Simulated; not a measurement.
Family: paddlewheels M2(formate)4. Isolated molecules, 0 K electronic values unless said otherwise. Each species was relaxed from one start; no search for lower structures was made at this level. Multiplicities of some members were assumed. In the def2 sets, heavy atoms carry core potentials. All members: neutral, multiplicity 1. Level: B3LYP-D3(BJ)/def2-TZVP // r2SCAN-D4/def2-SVP. B3LYP has the VWN-RPA correlation part, as in Gaussian.  The removal energy is E(N − 1 electrons) − E(N electrons) at the parent's geometry; ε(HOMO) is measured against the vacuum level.

```
species     −ε(HOMO) (eV)  vertical ionisation energy (Delta-SCF) (eV)
----------  -------------  -------------------------------------------
W2(HCO2)4            4.85                                         6.59
MoW(HCO2)4           5.10                                         6.84
Mo2(HCO2)4           5.41                                         7.18
Rh2(HCO2)4           6.55                                     withheld
Zn2(HCO2)4           8.06                                         9.83
```

Problem. Fit vertical ionisation energy (Delta-SCF) = a + b·x to the 4 complete rows by least squares, with x = −ε(HOMO) in eV. Give a, b and the rms residual, and predict the withheld value.

Solution. Means of the 4 rows: x̄ = 5.855, ȳ = 7.61 eV. Σ(x − x̄)² = 6.6401 and Σ(x − x̄)(y − ȳ) = 6.6929, so b = 1.008 and a = ȳ − b·x̄ = 1.708 eV. The rms residual is 0.011 eV. At x = 6.55 the line gives 8.31 eV. The run for Rh2(HCO2)4 gave 8.39 eV, so the line is off by 0.08 eV, more than twice the rms residual.

Codes: unnamed code.
